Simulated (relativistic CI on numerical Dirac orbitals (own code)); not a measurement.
Calculated at this level of theory: Dirac-Coulomb-Breit CI, orbitals from a KLI potential per configuration, model QED (radiative potential, 1s self-energy scaled to tabulated hydrogen-like ionisation energies), unscaled Slater integrals (own radial code, finite nucleus).

Configuration list (outside the closed core [Kr] 4d10): 4f¹⁴5s²5p⁶5d, 4f¹⁴5s²5p⁶5f, 4f¹⁴5s²5p⁵5d², 4f¹⁴5s²5p⁶6s, 4f¹⁴5s²5p⁶5g, 4f¹⁴5s5p⁶5d², 4f¹⁴5s²5p⁶6p, 4f¹⁴5s²5p⁵5d5f, 4f¹⁴5s²5p⁶6d, 4f¹⁴5s²5p⁵5d5g, 4f¹⁴5s5p⁶5d5f, 4f¹⁴5s²5p⁵5d6s, 4f¹⁴5s²5p⁶7s, 4f¹⁴5s²5p⁶6f, 4f¹⁴5s²5p⁶7p, 4f¹⁴5s5p⁶5d5g, 4f¹⁴5s²5p⁵5d6p, 4f¹³5s²5p⁶5d², 4f¹⁴5s²5p⁶7d, 4f¹⁴5s²5p⁶8s, 4f¹⁴5p⁶5d³, 4f¹⁴5p⁵5d⁴, 4f¹⁴5p⁶5d5f², 4f¹⁴5p⁶5f³, 4f¹⁴5p⁵5d²5f², 4f¹⁴5p⁶5f²6s, 4f¹⁴5p⁶5f²5g, 4f¹⁴5p⁶5f²6p. Double excitations out of closed p, d and f shells are left out; levels of such configurations are missing from the list, as are those of other unlisted configurations, and high levels can miss mixing partners. These lack a partner that the ground configuration has and come out too high: 4f¹⁴5s²5p⁵5d5f, 4f¹⁴5s²5p⁵5d5g, 4f¹⁴5s²5p⁵5d6s, 4f¹⁴5s²5p⁵5d6p, 4f¹³5s²5p⁶5d².

At this charge energies of transitions that change n are usually good to better than 1 %, and those within a shell (Δn = 0) to a few per cent.

Outline of the computed level scheme of Fr XIX. Lowest level of each configuration: 4f¹⁴5s²5p⁶5d ²D3/2 at 0.000 eV; 4f¹⁴5s²5p⁵5d² ⁴D°1/2 at 80.952 eV; 4f¹⁴5s²5p⁶6s ²S1/2 at 92.310 eV; 4f¹⁴5s²5p⁶5f ²F°7/2 at 113.624 eV; 4f¹⁴5s²5p⁶6p ²P°1/2 at 116.529 eV.

Some strong electric-dipole decays among the lowest 45 levels: 4f¹⁴5s²5p⁵5d² ²D°3/2 → 4f¹⁴5s²5p⁶5d ²D3/2 (1.3e+12 s⁻¹); 4f¹⁴5s²5p⁵5d² ²P°1/2 → 4f¹⁴5s²5p⁶5d ²D3/2 (1.0e+12 s⁻¹); 4f¹⁴5s²5p⁵5d² ²F°5/2 → 4f¹⁴5s²5p⁶5d ²D3/2 (8.8e+11 s⁻¹); 4f¹⁴5s²5p⁶5f ²F°5/2 → 4f¹⁴5s²5p⁶5d ²D3/2 (6.0e+11 s⁻¹); 4f¹⁴5s²5p⁵5d² ²D°5/2 → 4f¹⁴5s²5p⁶5d ²D5/2 (4.2e+11 s⁻¹); 4f¹⁴5s²5p⁶5f ²F°7/2 → 4f¹⁴5s²5p⁶5d ²D5/2 (4.2e+11 s⁻¹); 4f¹⁴5s²5p⁵5d² ²P°1/2 → 4f¹⁴5s²5p⁶5d ²D3/2 (3.8e+11 s⁻¹); 4f¹⁴5s²5p⁵5d² ²P°3/2 → 4f¹⁴5s²5p⁶5d ²D5/2 (3.4e+11 s⁻¹).

LS names give the leading component of a level, which can be under half, so a name can repeat, a term be missing and a line seem to break the LS rules.

Timing: the calculation behind this took 6.4 s (wall time) on one thread of Intel Xeon 6975P-C (Granite Rapids). The host was shared with other jobs, which can slow a run.
